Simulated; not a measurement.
H2OSi, SMILES `O=[SiH2]` (charge 0, multiplicity 3).

Cartesian coordinates (Å):
```xyz
4

O      1.3801    -0.5172    -0.1263
Si    -0.0789     0.0237     0.4505
H     -1.0824    -0.9019    -0.1774
H     -0.2188     1.3954    -0.1467
```
Charge 0, spin multiplicity 3.

Task: Give the CASSCF energy, the corrected energy and the weight of the reference for frozen-core fic-MRCISD+Q@CASSCF(2e,2o)/cc-pVTZ // B3LYP-D3(BJ)/def2-TZVP run with an electronic-structure code.

Result: 
```yaml
CASSCF energy: -364.9340 Ha
corrected_energy: -365.2656 Ha
weight_of_the_reference: 0.911
```
